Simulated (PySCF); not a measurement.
Match the calculated data to a structure.

All candidates are C2H10O2SSi2.

* Rotational structure: rotational constants A, B, C: 4.162, 0.563, 0.556 GHz [GFN2-xTB]
* 1H NMR: chemical shifts (computed TMS as zero) by class: 5.15 (3 H), 5.04 (2 H), 4.98 (2 H), 2.29 (3 H) ppm [GIAO PBE0/pcSseg-1]
* 13C NMR: chemical shifts (computed TMS as zero) by class: 70.6 (1 C), 17.0 (1 C) ppm [GIAO PBE0/pcSseg-1]
* Polarisability: 101.3 au [CAM-B3LYP/def2-SVPD]
* NMR, other nuclei: isotropic shieldings of nuclei other than C and H, by class: 280 (1 O), 311 (1 O), 391 (1 Si), 393 (1 Si), 495 (1 S) ppm [GIAO PBE0/pcSseg-1]
* Triplet: lowest triplet excitation (Tamm–Dancoff): 5.17 eV [TDA CAM-B3LYP/def2-SVPD]

Electronic properties: PySCF, gas phase, density fitting. Levels stand in brackets. Isolated species at its GFN2-xTB geometry (one conformer only). Each NMR value is the plain mean over a class of atoms that symmetry, rotation or inversion makes alike.

Question: Which candidate is it?
A. `CS[SiH2]C[SiH](O)O`
B. `CCO[SiH2]S[SiH2]O`
C. `OCC[Si@@H](O)[SiH2]S`
D. `CO[Si@@H](O[SiH3])SC`
E. `CSCO[SiH2]O[SiH3]`

Answer: E. It is `CSCO[SiH2]O[SiH3]`. Numbering: `[CH3:1][S:2][CH2:3][O:4][SiH2:5][O:6][SiH3:7]`. Its formula, C2H10O2SSi2, gives 0 degrees of unsaturation, so no ring and no π bond. 2 carbons fall into 2 classes; from least to most shielded: sp3 carbon bound to oxygen [C3] (70.6 ppm), S-methyl carbon [C1] (17.0 ppm). Hydrogen classes from least to most shielded: 3 H on an oxygen-bound silicon, Si7 (5.15 ppm), 2 H on an sp3 carbon bound to oxygen, C3 (5.04 ppm), 2 H on an oxygen-bound silicon, Si5 (4.98 ppm), 3 H on an S-methyl carbon, C1 (2.29 ppm, a mean of values up to 0.8 ppm apart in this geometry). The other shieldings belong to: 280 ppm, silyl ether oxygen [O4]; 311 ppm, siloxane oxygen [O6]; 391 ppm, oxygen-bound silicon [Si5]; 393 ppm, oxygen-bound silicon [Si7]; 495 ppm, sulfide sulfur [S2]. The optimised geometry has point group C1 and is an asymmetric top.

The others, at the same levels:
- `CS[SiH2]C[SiH](O)O` fails: its computed 13C shifts are 15.3 (1 C), -0.3 (1 C) ppm, 1H shifts are 5.33 (1 H), 4.92 (2 H), 2.15 (2 H), 2.08 (3 H), 0.15 (2 H) ppm and static isotropic polarisability is 103.2 au (against 101.3 au).
- `OCC[Si@@H](O)[SiH2]S` fails: its computed 13C shifts are 65.1 (1 C), 22.1 (1 C) ppm, 1H shifts are 5.69 (1 H), 5.01 (1 H), 4.45 (1 H), 4.26 (1 H), 4.06 (1 H), 3.45 (1 H), 1.19 (1 H), 0.68 (1 H), 0.48 (1 H), -0.04 (1 H) ppm and rotational constant A is 3.465 GHz (against 4.162 GHz).
- `CCO[SiH2]S[SiH2]O` fails: its computed 13C shifts are 62.4 (1 C), 18.9 (1 C) ppm, 1H shifts are 5.61 (2 H), 5.27 (2 H), 4.19 (2 H), 1.48 (1 H), 1.32 (3 H) ppm and lowest triplet excitation (Tamm–Dancoff) is 6.05 eV (against 5.17 eV).
- `CO[Si@@H](O[SiH3])SC` fails: its computed 13C shifts are 51.7 (1 C), 10.8 (1 C) ppm, 1H shifts are 5.23 (1 H), 5.18 (3 H), 3.79 (3 H), 2.12 (3 H) ppm and rotational constant A is 1.537 GHz (against 4.162 GHz).

Each candidate is one conformer, not necessarily the lowest. Dipoles, sizes and rotational constants follow the conformer. The torsions of the flexible species, by atom-mapped SMILES:
- `[CH3:1][S:2][CH2:3][O:4][SiH2:5][O:6][SiH3:7]`: C1–S2–C3–O4 -65°, S2–C3–O4–Si5 -50°, C3–O4–Si5–O6 -175°, O4–Si5–O6–Si7 67°
- `[CH3:1][O:2][Si@@H:3]([O:4][SiH3:5])[S:6][CH3:7]`: C1–O2–Si3–O4 -168°, O2–Si3–O4–Si5 53°, O2–Si3–S6–C7 -161°

The conformers of `CS[SiH2]C[SiH](O)O`, `OCC[Si@@H](O)[SiH2]S` and `CCO[SiH2]S[SiH2]O` aren't listed.

Wall-clock times with 17 atoms in the input: TDDFT B3LYP/def2-SVPD, 1.8 min; PBE0/pcSseg-1 NMR shielding (5 runs), 55 s to 2 min each; TDDFT CAM-B3LYP/def2-SVPD (4 runs), 2.4 to 2.9 min each. They ran on one thread of various Arm Neoverse and Intel Xeon processors. The times give a sense of scale, and aren't a controlled comparison. The hosts were shared with other jobs, which can slow a run.
